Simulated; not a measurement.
Hs2+, configuration [Hg] 5f14 6p4 6d5 7s1 7d2 (not the ground configuration). Calculated with a radial shooting solver on a logarithmic mesh with Libxc functionals: Dirac Kohn-Sham, PBEsol, spin-unpolarised, spherical densities, finite nucleus; open shells fill j = l - 1/2 first; Fermi nuclear charge, rms radius 5.97 fm (estimated from 0.836 A^(1/3) + 0.57 fm).

Normalised radial functions P(r) = r R(r) (large component), r in bohr:

```
   r/bohr * 6p3/2, o 7s1/2, + 7d3/2 (the largest magnitude, 1.05, reaches the edge; | marks zero, & curves that meet)
 0.001239                             & o
 0.001719                             & o
 0.002387                             & o
 0.003313                             +*o
   0.0046                             +*o
 0.006385                             +&
 0.008864                             +o*
   0.0123                             &  *
  0.01708                           o +    *
  0.02371                          o  |+   *
  0.03292                          o  |+   *
  0.04569                             o &
  0.06343                         *   | +o
  0.08806                      *      | + o
   0.1222                         *   &
   0.1697                        o  + |     *
   0.2356                          &  |         *
    0.327                           * |+   o
   0.4539               *             |   + o
   0.6302                       *o    | +
   0.8748                  o       +  |                *
    1.214                      +      |o                         *
    1.686                         +   |                o *
     2.34                             |   +  *            o
    3.249                             |*         o +
     4.51                             *  o          +
     6.26                             &       +
     8.69                             & +
    12.06                             &
```

6p3/2: eigenvalue -73.994 eV, 4 radial nodes at r = 0.0509, 0.142, 0.316, 0.685 bohr, <r> = 1.32 bohr, 90 % of the charge inside 1.88 bohr. 7s1/2: eigenvalue -31.884 eV, 6 radial nodes at r = 0.0111, 0.0481, 0.125, 0.269, 0.551, 1.20 bohr, <r> = 2.30 bohr, 90 % of the charge inside 3.26 bohr. 7d3/2: eigenvalue -10.400 eV, 4 radial nodes at r = 0.121, 0.311, 0.732, 2.02 bohr, <r> = 4.40 bohr, 90 % of the charge inside 6.24 bohr.

Cost: the calculation behind this needed 0.22 s (wall time) on one thread of Arm Neoverse V2. The host was shared with other jobs.
